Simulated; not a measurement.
Results of a calculation; reference values are marked as such.
Trend from Rf+ to Hs+: ionisation energy by Delta-SCF between NIST ground configurations, and size. Level of theory: scalar-relativistic Kohn-Sham, LDA (Slater exchange, Perdew-Wang correlation), spin-polarised, spherical densities, point nucleus; open shells are filled with parallel spins first (spin-orbit coupling, left out, can overturn this in heavy ions) (a radial shooting solver on a logarithmic mesh with Libxc functionals).

species      configuration  configuration of the ion  IE (eV)  NIST (eV)       kind  -e(HOMO) (eV)  outermost  <r> outermost (bohr)  r at 0.001 e/bohr^3 (bohr)
Rf+      [Rn] 5f14 6d1 7s2             [Rn] 5f14 7s2   14.141      14.35     theory     9.892 (6d)         7s                  3.02                        4.54
Db+      [Rn] 5f14 6d2 7s2         [Rn] 5f14 6d2 7s1   16.546         14     theory    11.334 (6d)         7s                  2.91                        4.49
Sg+      [Rn] 5f14 6d3 7s2         [Rn] 5f14 6d3 7s1   17.231       17.1  semi-emp.    12.706 (6d)         7s                  2.81                        4.43
Bh+      [Rn] 5f14 6d4 7s2         [Rn] 5f14 6d4 7s1   17.874       17.5  semi-emp.    14.031 (6d)         7s                  2.73                        4.36
Hs+      [Rn] 5f14 6d5 7s2         [Rn] 5f14 6d5 7s1   18.490       18.2  semi-emp.    14.797 (7s)         7s                  2.65                        4.28

Reference values: NIST Atomic Spectra Database (exp. = measured, semi-emp. = semi-empirical, theory = theoretical value adopted there). Open shells are spherical and high-spin; term and fine-structure splittings are not resolved. Spin-orbit splitting is averaged out at the scalar-relativistic level.

Timing: 10 timed runs behind this took 0.49 to 0.53 s of wall time each (median 0.51 s), on one thread (processor not recorded).
